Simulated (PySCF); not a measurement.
C4F5, doublet, at a GFN2-xTB geometry of the parent state (the spin is typed, not shown lowest).

Here is a job for PySCF.
```python
from pyscf import gto, scf

mol = gto.Mole()
mol.atom = '''
    F    -0.084173    2.249266    0.446934
    C     0.065248    1.024204    0.185780
    C     1.161509    0.211998   -0.158076
    F     2.409109    0.439709   -0.327868
    C     0.366191   -0.945458   -0.244497
    F     0.589073   -2.157112   -0.515649
    C    -0.933754   -0.170428    0.127079
    F    -1.498155   -0.506632    1.271355
    F    -1.855318   -0.105442   -0.814963
'''
mol.basis = '6-31g**'
mol.charge = 0
mol.spin = 1
mol.verbose = 5
mol.build()

mf = scf.ROHF(mol)
mf = mf.density_fit(auxbasis='def2-universal-jkfit')
mf.kernel()
```

Problem. Give the dipole moment at the level DF-HF/6-31G**.

Solution. 0.97 D

Problem. What is the computed number of basis functions (DF-HF/6-31G**)?

Solution. 126

Problem. What Mulliken (on the basis functions themselves) charges in atom order does DF-HF/6-31G** give?

Solution. F1 -0.34, C2 0.32, C3 0.39, F4 -0.36, C5 0.32, F6 -0.34, C7 0.81, F8 -0.41, F9 -0.41

Problem. Estimate the total energy that DF-HF/6-31G** returns for this input.

Solution. -648.484174 Ha

These values belong to the state on which the SCF converged, which isn't shown to be the lowest.
